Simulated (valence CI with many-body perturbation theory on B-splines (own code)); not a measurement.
Values are calculated unless marked as measured or tabulated.
From CI to CI+MBPT in Ac68+

Level of theory: relativistic CI+MBPT: three valence electrons over a frozen Dirac-Fock core [Ar], radial functions for each j: 9 s, 9 p, 10 d, 8 f, 5 g, 3 h, 1 i, with the one-electron correlation potential Σ1, the two-electron term Σ2, the three-electron term Σ3, Breit, model QED; selected CI, second order for the rest (own B-spline code, finite nucleus).

The last digits are not significant, and no measured levels were compared; by estimate large intervals hold to a few tenths of a per cent, small ones and those within an open d or f shell to about a per cent. The list stops below the first excitations out of the core. Only levels of the ground parity were solved; by the run's estimate the other parity begins above the list, which can be wrong where configurations are misplaced.

Each rung adds one term. CI alone is the Dirac-Coulomb CI over the frozen core; QED comes last and gives the full result, which names the levels. Energies are above (3d3/2^3) J=3/2 on the same rung, in cm⁻¹.

Levels are named by their leading jj configuration (3d3/2^4 stands for four electrons in 3d with j = 3/2), which in mixed levels can hold well under half, so a name can repeat and another be missing. Letters in brackets count levels of one name in rising energy.

| Level | CI alone |
| --- | --- |
| (3d3/2^2 3d5/2) J=5/2 [a] | 1354770 |
| (3d3/2^2 3d5/2) J=3/2 | 1413020 |
| (3d3/2^2 3d5/2) J=9/2 | 1468900 |
| (3d3/2^2 3d5/2) J=7/2 | 1473990 |
| (3d3/2^2 3d5/2) J=1/2 | 1473950 |
| (3d3/2^2 3d5/2) J=5/2 [b] | 1730020 |

(1) What do these energies become with core correlation, Breit and QED?

(2) How does the ionisation energy move along the ladder, and which term matters most?

Answers

(1) (3d3/2^2 3d5/2) J=5/2 [a] 1335850 (-18921); (3d3/2^2 3d5/2) J=3/2 1396940 (-16080); (3d3/2^2 3d5/2) J=9/2 1426360 (-42539); (3d3/2^2 3d5/2) J=7/2 1437650 (-36344); (3d3/2^2 3d5/2) J=1/2 1452230 (-21718); (3d3/2^2 3d5/2) J=5/2 [b] 1706870 (-23150).

(2) CI alone 8123.1, + Σ1 8125.9, + Σ2 8132.3, + Σ3 8132.4, + Breit 8122.6, + QED 8123.1 eV. The largest step is Breit, -9.8 eV. NIST lists 8120 ± 50 eV (theoretical).

Cost: the run behind this took 33 s (wall time) on one thread of Arm Neoverse V1. The host was shared, so the time is rough.
